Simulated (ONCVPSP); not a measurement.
potassium (K): excitation energies, all-electron against ONCV

```json
{"Element": "potassium (K)", "Generator": "ONCVPSP 4.0.1", "Type": "optimised norm-conserving Vanderbilt (ONCV)", "Functional": "BLYP", "Relativity": "scalar-relativistic", "Frozen core": "[Ne]", "Valence charge": "9", "Reference configuration": "3s2 3p6 4s1", "Partial waves": "3s+4s: rc 1.95 bohr, ncon 4, nbas 8, qcut 7.7 1/bohr, 2 projectors; 3p: rc 1.90 bohr, ncon 4, nbas 8, qcut 5.9 1/bohr, 3 projectors, debl 1.2 Ha; d scattering state at 0.27 Ha: rc 1.50 bohr, ncon 3, nbas 6, qcut 5.7 1/bohr, 2 projectors, debl 1.6 Ha", "Local potential": "polynomial inside 1.45 bohr (lpopt 5, dvloc0 4 Ha)", "Core correction": "Teter function fitted to the true core (icmod 2), fcfact 0.65"}
```

Energies are relative to the spin-unpolarised reference configuration 3s2 3p6 4s1; without spin polarisation the order of configurations can differ from experiment.

```tsv
valence configuration	charge	ΔE all-electron (eV)	error AE − PS (meV)
3s2 3p6 4s0	+1	4.359	-0.1
3s2 3p6 4s0.5	+0.5	1.635	0.0
3s2 3p6 4s0 4p1	0	1.648	0.0
3s2 3p5 4s1	+1	24.709	+3.1
```

Time and hardware: the ONCVPSP run behind this took 3.8 s (wall time) on one thread (processor not recorded).
